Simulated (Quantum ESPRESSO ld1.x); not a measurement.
All-electron atom: Np LXXX in [Ne] 3s2 3p2 (the NIST ground configuration).

Calculated with ld1.x of Quantum ESPRESSO 7.5: Dirac Kohn-Sham, LDA (Slater exchange, Perdew-Zunger correlation), spin-unpolarised, spherical densities, point nucleus; open shells are shared between the two j in proportion to 2j + 1.

Energy parts (hartree):
part                     energy
total                 -20376.92
kinetic                26636.25
electron-nucleus      -48329.53
Hartree                 1518.22
exchange-correlation    -201.86

Orbitals (lengths in bohr, moments of r in powers of bohr):
\begin{tabular}{lrrrr}
orbital & occ. & eigenvalue (hartree) & <r^4> & <r^2> \\ \hline
1s1/2 & 2 & -4649.53 & 1.841e-07 & 0.0002533 \\
2s1/2 & 2 & -1087.87 & 0.00002363 & 0.003648 \\
2p1/2 & 2 & -1062.61 & 0.00001338 & 0.002501 \\
2p3/2 & 4 & -910.603 & 0.00002521 & 0.003605 \\
3s1/2 & 2 & -439.153 & 0.0006531 & 0.02097 \\
3p1/2 & 0.666667 & -430.073 & 0.0005307 & 0.01847 \\
3p3/2 & 1.33333 & -388.489 & 0.0008003 & 0.02295 \\
3d3/2 & 0 & -377.764 & 0.0004514 & 0.01647 \\
3d5/2 & 0 & -368.671 & 0.0005082 & 0.01762 \\
4s1/2 & 0 & -233.347 & 0.007297 & 0.07264 \\
\end{tabular}

The highest occupied level is 3p3/2 at -10571.3 eV. The density falls to 0.001 e/bohr^3 at r = 0.43 bohr. For comparison, the ionisation energy in NIST's Atomic Spectra Database is 11730 eV (theoretical). In exact Kohn-Sham theory the highest level is minus the ionisation energy; the functional's error, spin-orbit coupling or QED terms that a run lacks, the filling of open shells and the uncertainty of a tabulated value can all part the two.

Beside tabulated values, note that spin-unpolarised runs miss the spin-polarisation part of the exchange energy of open shells.

Time and hardware: the calculation behind this needed 0.62 s (wall time) on one thread (processor not recorded).
